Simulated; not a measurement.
Isolated molecules relaxed with PBE0-D4/def2-TZVP; ΔE leaves out vibrations. CBS: MP2 limit from def2 TZ/QZ plus the TZ coupled-cluster correction, frozen cores. This one scheme is used for every species. Functionals use def2-TZVPP. Scalar relativity is left out up to krypton. Each species was taken in one conformer, which may not be the lowest.

`[SiH3][O][Zn][O][SiH3]` + `OB(Cl)Cl` → `[SiH3]OB(Cl)Cl` + `[OH][Zn][O][SiH3]`  (ligand exchange at the Si–O bond)

CCSD(T)/CBS gives +0.19 eV.

Problem. Another level gave +0.23 eV. Which?
A. BLYP-D4/def2-TZVPP
B. LC-ωPBE/def2-TZVPP
C. revPBE/def2-TZVPP
D. HF/def2-TZVPP

Solution. B. LC-ωPBE 0.23, revPBE 0.18, HF/def2-TZVPP 0.29, BLYP-D4 0.12 eV.

Largest T1 diagnostic among the species: 0.016.

From PBE to PBE0 (25 % exact exchange), in def2-TZVPP and without D4, ΔE moves by +0.04 eV. The D4 term adds −0.03 eV with B3LYP and −0.02 eV with PBE0; it sums over pairs of atoms, weighted by their polarisabilities, and B3LYP, whose exchange is more repulsive, gets the larger term.

B3LYP here is the variant with VWN-RPA as its local correlation; programs differ in this.

Wall times of runs on species here: PBE0-D4/def2-TZVP vibrational analysis (4 runs), 54 s to 2.7 min each. They ran on 2 to 4 threads of AMD EPYC 7R13 or Arm Neoverse V2, plus one NVIDIA H100 GPU for one of the runs. Shared hosts and GPUs; development build.
